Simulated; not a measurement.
CrCl octafluoroporphyrin (C20H4ClCrF8N4). The state is a quartet with charge 0. Geometry PBE-D4/def2-SVP.

```tsv
atom	x (Å)	y (Å)	z (Å)
F1	-0.689	-4.393	-3.203
C2	-0.448	-3.719	-2.083
C3	-0.146	-4.202	-0.833
F4	-0.021	-5.463	-0.432
C5	0.017	-3.056	0.032
C6	0.340	-3.141	1.385
C7	0.493	-2.039	2.223
N8	0.357	-0.713	1.860
C9	0.614	0.033	2.994
C10	0.606	1.424	3.083
C11	0.328	2.274	2.015
N12	0.025	1.890	0.724
C13	-0.157	3.052	0.000
C14	-0.463	3.138	-1.356
C15	-0.635	2.035	-2.190
N16	-0.530	0.708	-1.821
C17	-0.756	-0.037	-2.961
C18	-0.731	-1.427	-3.055
C19	-0.469	-2.278	-1.983
N20	-0.197	-1.895	-0.684
C21	-1.033	0.842	-4.074
F22	-1.309	0.424	-5.305
C23	-0.957	2.128	-3.595
F24	-1.141	3.273	-4.245
C25	0.016	4.199	0.863
F26	-0.114	5.460	0.463
C27	0.316	3.716	2.113
F28	0.553	4.390	3.235
C29	0.898	-0.846	4.105
F30	1.168	-0.427	5.337
C31	0.824	-2.131	3.626
F32	1.003	-3.277	4.277
H33	0.481	-4.141	1.818
H34	0.832	1.878	4.058
H35	-0.578	4.138	-1.796
H36	-0.930	-1.880	-4.035
Cr37	0.149	0.004	-0.034
Cl38	2.284	0.061	-0.527
```

The 6-31G sets use Cartesian d functions. B3LYP takes the VWN-RPA correlation. Single mean-field runs in def2-SVP, def2-mTZVP are fitted with def2-universal-jkfit.

Estimate the α-spin orbital energies around the gap (eV) with revPBE-D4/def2-SVP, BLYP-D4/def2-SVP, r2SCAN-D4/def2-mTZVP, B3LYP-D4/6-31G, ωB97M-V/def2-SVP.


| orbital | revPBE-D4/def2-SVP | BLYP-D4/def2-SVP | r2SCAN-D4/def2-mTZVP | B3LYP-D4/6-31G | ωB97M-V/def2-SVP |
| --- | --- | --- | --- | --- | --- |
| HOMO−9 | -7.39 | -7.19 | -8.04 | -8.69 | -11.11 |
| HOMO−8 | -6.53 | -6.37 | -7.12 | -8.40 | -11.11 |
| HOMO−7 | -6.22 | -6.06 | -7.09 | -7.79 | -10.28 |
| HOMO−6 | -6.18 | -5.98 | -6.76 | -7.46 | -9.85 |
| HOMO−5 | -6.14 | -5.98 | -6.71 | -7.38 | -9.76 |
| HOMO−4 | -6.14 | -5.96 | -6.71 | -7.38 | -9.76 |
| HOMO−3 | -5.77 | -5.59 | -6.20 | -6.92 | -9.59 |
| HOMO−2 | -5.74 | -5.55 | -6.16 | -6.92 | -9.59 |
| HOMO−1 | -5.18 | -4.99 | -5.96 | -6.58 | -8.17 |
| HOMO | -5.18 | -4.99 | -5.96 | -6.52 | -8.03 |
| LUMO | -3.67 | -3.46 | -3.84 | -3.34 | -1.83 |
| LUMO+1 | -3.48 | -3.31 | -3.78 | -3.34 | -1.83 |
| LUMO+2 | -3.48 | -3.31 | -3.78 | -3.02 | -0.96 |
| LUMO+3 | -2.31 | -2.07 | -2.45 | -1.61 | 0.71 |
| LUMO+4 | -2.02 | -1.88 | -2.20 | -1.41 | 0.77 |
| LUMO+5 | -0.56 | -0.43 | -0.72 | 0.04 | 1.48 |
| β HOMO | -5.69 | -5.51 | -6.08 | -6.51 | -7.93 |
| β LUMO | -3.68 | -3.54 | -3.96 | -3.52 | -2.02 |

Wall time of the runs with 38 atoms in the input: BLYP-D4/def2-SVP single point, 6 s; revPBE-D4/def2-SVP single point, 8 s; B3LYP-D4/6-31G single point, 9 s; r2SCAN-D4/def2-mTZVP single point, 10 s; wB97M-V/def2-SVP single point, 20 s. They ran on one NVIDIA H100 GPU, with 2 threads of AMD EPYC 7R13. Launch command: `dft run in.yaml --threads 2 --pin off --events-out ev --progress --plain --max-ram 20480MiB --backend cuda --devices 0, --max-vram 18GiB`. Each time covers all that its run computed. The hosts and some GPUs were shared, so the times are rough. The program was a development build.
